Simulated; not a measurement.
All-electron atom: Es LXXXIII in [Ne] 3s2 3p5.

Calculated with a radial shooting solver on a logarithmic mesh with Libxc functionals: scalar-relativistic Kohn-Sham, PBEsol, spin-polarised, spherical densities, finite nucleus; open shells are filled with parallel spins first (spin-orbit coupling, left out, can overturn this in heavy ions); Fermi nuclear charge, rms radius 5.85 fm (estimated from 0.836 A^(1/3) + 0.57 fm).

Energy parts (eV):
| part | energy |
|---|---|
| total | -676706.74 |
| kinetic | 866828.41 |
| electron-nucleus | -1591613.91 |
| Hartree | 54823.37 |
| exchange-correlation | -6744.61 |

Orbitals (lengths in bohr, moments of r in powers of bohr; <r^-3> diverges for s and p1/2):
| orbital | occ. | eigenvalue (eV) | <1/r> | <r^-3> |
|---|---|---|---|---|
| 1s up | 1 | -146684.6 | 140.8 | - |
| 1s down | 1 | -146679.0 | 140.8 | - |
| 2s up | 1 | -34253.54 | 33.51 | - |
| 2s down | 1 | -34249.55 | 33.51 | - |
| 2p up | 3 | -29129.09 | 26.78 | 66510 |
| 2p down | 3 | -29123.65 | 26.77 | 66500 |
| 3s up | 1 | -13524.35 | 13.03 | - |
| 3s down | 1 | -13510.76 | 13.03 | - |
| 3p up | 3 | -12064.22 | 11.16 | 19290 |
| 3p down | 2 | -12050.75 | 11.15 | 19280 |

The highest occupied level is 3p down at -12050.7 eV. The density falls to 0.001 e/bohr^3 at r = 0.42 bohr. The electron density at the nucleus is 1.247e+07 e/bohr^3 (large components only). The spin density at the nucleus is -184.8 e/bohr^3 (1s -310.3, 2s 64.0, 3s 61.4). Spin moment in Bohr magnetons: 1.

Run time: the run behind this took 0.11 s on one thread (processor not recorded).
